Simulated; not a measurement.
Wavefunction ladder for CH$_{6}$B$_{2}$Si

```json
{"atom": "B1", "x (Å)": "-0.017", "y (Å)": "0.517", "z (Å)": "-1.364"}
{"atom": "Si2", "x (Å)": "-0.291", "y (Å)": "1.242", "z (Å)": "0.371"}
{"atom": "B3", "x (Å)": "0.370", "y (Å)": "-0.664", "z (Å)": "-0.214"}
{"atom": "C4", "x (Å)": "-0.424", "y (Å)": "-0.453", "z (Å)": "1.147"}
{"atom": "H5", "x (Å)": "0.210", "y (Å)": "0.796", "z (Å)": "-2.492"}
{"atom": "H6", "x (Å)": "-0.511", "y (Å)": "-0.706", "z (Å)": "-1.262"}
{"atom": "H7", "x (Å)": "0.693", "y (Å)": "2.196", "z (Å)": "0.960"}
{"atom": "H8", "x (Å)": "1.274", "y (Å)": "-1.420", "z (Å)": "-0.405"}
{"atom": "H9", "x (Å)": "-1.435", "y (Å)": "-0.847", "z (Å)": "1.202"}
{"atom": "H10", "x (Å)": "0.132", "y (Å)": "-0.661", "z (Å)": "2.058"}
```

Charge 0, multiplicity 1. The bonds changed during the relaxation, so this is another structure than the one it started from. The geometry is a stationary point of PBE0-D4/def2-TZVP. Frozen core, restricted reference, the Gaussian-basis code of the program. CBS rows extrapolate triple and quadruple zeta; past MP2 they add the triple-zeta difference.

```json
{"basis": "def2-SVP", "HF (Eh)": "-379.41861", "MP2 corr.": "-0.43136"}
{"basis": "def2-TZVPP", "HF (Eh)": "-379.61739", "MP2 corr.": "-0.52088"}
{"basis": "def2-QZVPP", "HF (Eh)": "-379.63037", "MP2 corr.": "-0.55282"}
```

**Question.** Estimate the CCSD correlation energy and the (T) correction in each basis where they were run (hartree).

**Answer.** 
| basis | CCSD corr. | (T) |
| --- | --- | --- |
| def2-SVP | -0.47904 | -0.01995 |
| def2-TZVPP | -0.56221 | -0.02805 |
| CBS(def2) | -0.61781 | as TZ |

Wall-clock times of runs on this molecule (10 atoms): PBE0-D4/def2-SVP single point, 1.2 s; PBE0-D4/def2-TZVPP single point, 3 s; PBE0-D4/def2-QZVPP single point, 9 s; PBE0-D4/def2-TZVP relaxation, 23 s; MP2/def2-QZVPP single point, 29 s; PBE0-D4/def2-TZVP vibrational analysis, 2.1 min. They ran on 2 threads of AMD EPYC 7B13. The hosts were shared, so the times are rough. The program was a development build.
